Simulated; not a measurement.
Geometry (Å), basis STO-3G:
```xyz
15

C      2.59631     0.62596    -0.25361
C      1.31592    -0.04889     0.23482
C      0.03884     0.55295    -0.34619
C     -1.20697    -0.28533     0.02169
O     -1.15577    -1.50752    -0.31885
C     -2.22642     0.37581     0.67529
H      2.60869     1.69073     0.00238
H      2.68265     0.55417    -1.34244
H      3.49295     0.17068     0.18132
H      1.31942    -1.11028    -0.02393
H      1.26565     0.00573     1.32848
H      0.12397     0.55548    -1.44167
H     -0.07067     1.59375    -0.02063
H     -2.15324     1.43019     0.91384
H     -3.12936    -0.15331     0.96146
```

Output of a run of the program:

```
Functional definition: HF
integrals: 0.01 GiB planned
553 factors; integrals over basis functions are off by at most 3.6e-5 eV
0.09 GiB of device memory are held for the factors and their scratch space
mean field: 0.13 GiB planned
mean field evaluation 1: about -7230.6570 eV, gradient 3.5e1 eV
mean field evaluation 2: about -7231.0054 eV, gradient 3.5e1 eV
mean field evaluation 4: about -7235.2241 eV, gradient 3.1e0 eV
mean field evaluation 8: about -7235.2662 eV, gradient 6.4e-5 eV
mean field evaluation 16: about -7234.8696 eV, gradient 3.1e0 eV
mean field -7235.26215749 eV, -265.8909800507 hartree, gradient 8.0e-7 eV, S^2 0.000000; 0 other end points of the search recorded, 0 dependent functions left out; unrestricted orbitals would lower it
6 core orbitals not correlated
reference -7235.26215749 eV, -265.8909800507 hartree; 18, 18 occupied and 15, 15 virtual orbitals, 553 factors
second order -8.43798249 eV of doubles, -0.00000000 eV of singles
coupled cluster: 0.11 GiB planned
cycle   1  -9.66973374 eV  change    -1.2e0 eV  update   1.2e-1
cycle   2  -10.26284933 eV  change   -5.9e-1 eV  update   4.0e-2
cycle   3  -10.47087509 eV  change   -2.1e-1 eV  update   2.0e-2
cycle   4  -10.48743175 eV  change   -1.7e-2 eV  update   4.6e-3
cycle   5  -10.48515113 eV  change    2.3e-3 eV  update   1.5e-3
cycle   6  -10.48380902 eV  change    1.3e-3 eV  update   4.6e-4
cycle   7  -10.48350741 eV  change    3.0e-4 eV  update   1.9e-4
cycle   8  -10.48346894 eV  change    3.8e-5 eV  update   7.5e-5
cycle   9  -10.48347224 eV  change   -3.3e-6 eV  update   2.6e-5
coupled cluster: 0.11 GiB planned
perturbative correction -0.27550919 eV, -0.0101247761 hartree
Total energy: -7246.02113892 eV, -266.2863653258 hartree
```

Question: Write an input that produces this run.

Answer: One answer among several that fit: 
Input:
```yaml
crystal:
  periodic: [false, false, false]
  atoms:
    - {symbol: C, position_ang: [2.59631236, 0.62596370, -0.25360935]}
    - {symbol: C, position_ang: [1.31592218, -0.04889363, 0.23481991]}
    - {symbol: C, position_ang: [0.03883974, 0.55295131, -0.34619327]}
    - {symbol: C, position_ang: [-1.20696771, -0.28533131, 0.02168604]}
    - {symbol: O, position_ang: [-1.15577481, -1.50751758, -0.31884685]}
    - {symbol: C, position_ang: [-2.22641624, 0.37580949, 0.67528986]}
    - {symbol: H, position_ang: [2.60869363, 1.69073342, 0.00238013]}
    - {symbol: H, position_ang: [2.68265443, 0.55416888, -1.34244021]}
    - {symbol: H, position_ang: [3.49294779, 0.17067522, 0.18131672]}
    - {symbol: H, position_ang: [1.31941784, -1.11028341, -0.02393423]}
    - {symbol: H, position_ang: [1.26565152, 0.00573415, 1.32848146]}
    - {symbol: H, position_ang: [0.12396770, 0.55548372, -1.44166776]}
    - {symbol: H, position_ang: [-0.07067303, 1.59374512, -0.02062665]}
    - {symbol: H, position_ang: [-2.15324412, 1.43019421, 0.91384166]}
    - {symbol: H, position_ang: [-3.12935932, -0.15330794, 0.96146451]}
basis:
  gaussian:
    orbitals: STO-3G
total_charge: -1
magnetization: {spin_polarized: false}
correlation: {method: ccsd_t, electrons: outside_noble_gas}
```
